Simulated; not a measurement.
The numbers below are computed, except where a source is named.
Cm+, configuration [Rn] 5f7 7s2. Level of theory: scalar-relativistic Kohn-Sham, PBE, spin-polarised, spherical densities, finite nucleus; open shells are filled with parallel spins first (spin-orbit coupling, left out, can overturn this in heavy ions); Fermi nuclear charge, rms radius 5.8153 fm; hard spherical wall at 2 bohr (a radial shooting solver on a logarithmic mesh with Libxc functionals).

Normalised radial functions P(r) = r R(r), r in bohr:

| r | 5f down | 7s up |
|---|---|---|
| 0.0005236 | 0.0000 | 0.0739 |
| 0.0007748 | 0.0000 | 0.0952 |
| 0.001147 | 0.0000 | 0.1205 |
| 0.001697 | 0.0000 | 0.1487 |
| 0.002512 | 0.0000 | 0.1766 |
| 0.003717 | 0.0000 | 0.1972 |
| 0.005545 | 0.0000 | 0.1971 |
| 0.008206 | 0.0001 | 0.1572 |
| 0.01214 | 0.0004 | 0.0580 |
| 0.01797 | 0.0014 | -0.1004 |
| 0.0266 | 0.0055 | -0.2595 |
| 0.03937 | 0.0191 | -0.2756 |
| 0.05826 | 0.0599 | -0.0121 |
| 0.08622 | 0.1593 | 0.3647 |
| 0.1276 | 0.3379 | 0.2679 |
| 0.1888 | 0.5160 | -0.4027 |
| 0.2817 | 0.4467 | -0.3677 |
| 0.4169 | -0.0565 | 0.6524 |
| 0.617 | -0.7402 | 0.2669 |
| 0.9132 | -1.0733 | -1.0467 |
| 1.351 | -0.8641 | 0.5256 |
| 2 | 0.0000 | 0.0000 |

5f down (empty): eigenvalue 53.824 eV, 1 radial node at r = 0.403 bohr, <r> = 1.03 bohr, 90 % of the charge inside 1.48 bohr. 7s up: eigenvalue 194.05 eV, 6 radial nodes at r = 0.0142, 0.0590, 0.151, 0.326, 0.659, 1.24 bohr, <r> = 1.23 bohr, 90 % of the charge inside 1.75 bohr.

Timing: the run behind this took 0.38 s of wall time on one thread (processor not recorded).
